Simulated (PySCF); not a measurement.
PySCF input file for Al2(mu-OMe)2(Cl)4 (C2H6Al2Cl4O2), SMILES C[O][Al]([Cl])[Cl].C[O][Al]([Cl])[Cl] (of the two monomers; the molecule is their bridged dimer), neutral, multiplicity 1, HF/pcSseg-1. The structure is a stationary point at r2SCAN-D4/def2-SVP. The isomer is the one that the SMILES or the coordinates give; other isomers of the formula were not compared. The values are those of a single conformer.

```python
import numpy as np
from pyscf import gto, scf, dft
from pyscf.prop.nmr import rhf as nmr

mol = gto.M(
    atom='''
    Al    0.00000001    0.00000000    1.39139617
    Al   -0.00000001   -0.00000000   -1.39139617
    O    -1.08687619    0.50874879   -0.00000000
    C    -2.17073070    1.45001065    0.00000000
    H    -2.09612093    2.08512102    0.89462395
    H    -3.12746928    0.90832138    0.00000000
    H    -2.09612093    2.08512101   -0.89462395
    Cl    0.60359648    1.70015950    2.47446649
    Cl   -0.60359648   -1.70015951    2.47446649
    O     1.08687619   -0.50874879    0.00000000
    C     2.17073070   -1.45001065   -0.00000000
    H     2.09612093   -2.08512102   -0.89462395
    H     2.09612093   -2.08512101    0.89462395
    H     3.12746928   -0.90832138   -0.00000000
    Cl    0.60359648    1.70015951   -2.47446649
    Cl   -0.60359648   -1.70015950   -2.47446649
    ''',
    basis='pcSseg-1',
    charge=0,
    spin=0,
    max_memory=1600,
    verbose=3,
)
mf = scf.RHF(mol).density_fit(auxbasis='def2-universal-jkfit')
mf.conv_tol = 1e-10
mf.max_cycle = 100
mf.kernel()
n = nmr.NMR(mf)
n.verbose = 2
n.max_cycle_cphf = 60
sigma = n.kernel()
print('atom   isotropic/ppm   span/ppm')
for i, s in enumerate(sigma):
    w = np.linalg.eigvalsh((s + s.T) / 2)
    print(f'{mol.atom_symbol(i):2s}{i + 1:3d} {w.mean():14.3f} {w[2] - w[0]:11.3f}')
```

Log of the run:

```
converged SCF energy = -2551.12330773984
atom   isotropic/ppm   span/ppm
Al  1        510.897     106.307
Al  2        510.897     106.307
O   3        325.968      67.651
C   4        140.154      77.824
H   5         27.927      12.394
H   6         27.976      12.852
H   7         27.927      12.394
Cl  8       1032.584     131.629
Cl  9       1032.584     131.629
O  10        325.968      67.651
C  11        140.154      77.824
H  12         27.927      12.394
H  13         27.927      12.394
H  14         27.976      12.852
Cl 15       1032.584     131.629
Cl 16       1032.584     131.629
```

Self-consistency was reached.
